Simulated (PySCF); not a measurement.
Ga(H)2(Cl)(NH3) (ClGaH₅N), SMILES N.[Cl][GaH2] (of its parts, which are bonded in the computed structure), neutral, multiplicity 1.

Coordinates come from a PBE0-D3(BJ)/def2-SVP optimisation.

Method: PBE0-D3(BJ)/def2-SVP in PySCF.

Frequencies are harmonic and unscaled.

Computed vibrational spectrum:
| mode | ν (cm⁻¹) | IR (km/mol) | Raman (Å⁴/amu) | depolarisation | moving atoms (share of kinetic energy) |
|---|---|---|---|---|---|
| 1 | 86 | 0.1 | 0.2 | 0.75 | H 98 % |
| 2 | 145 | 9.9 | 1.2 | 0.73 | N 37 %, Cl 26 %, H 21 %, Ga 16 % |
| 3 | 346 | 32.6 | 0.7 | 0.73 | N 47 %, Ga 25 %, Cl 16 %, H 12 % |
| 4 | 382 | 33.4 | 4.8 | 0.10 | Cl 52 %, Ga 25 %, N 18 % |
| 5 | 395 | 5.7 | 5.7 | 0.75 | H 98 % |
| 6 | 511 | 25.2 | 13.5 | 0.75 | H 95 % |
| 7 | 590 | 5.0 | 6.0 | 0.75 | H 85 %, N 12 % |
| 8 | 673 | 63.6 | 6.4 | 0.75 | H 84 %, N 14 % |
| 9 | 713 | 196.8 | 6.2 | 0.74 | H 94 % |
| 10 | 753 | 201.9 | 12.9 | 0.72 | H 97 % |
| 11 | 1184 | 192.4 | 0.1 | 0.55 | H 83 %, N 17 % |
| 12 | 1610 | 24.6 | 8.3 | 0.70 | H 95 % |
| 13 | 1628 | 18.8 | 6.4 | 0.75 | H 95 % |
| 14 | 1974 | 286.5 | 52.3 | 0.75 | H 98 % |
| 15 | 1978 | 103.6 | 237.2 | 0.10 | H 100 % |
| 16 | 3485 | 19.4 | 91.5 | 0.01 | H 98 % |
| 17 | 3614 | 64.5 | 33.0 | 0.56 | H 92 %, N 8 % |
| 18 | 3642 | 53.6 | 47.2 | 0.75 | H 92 %, N 8 % |
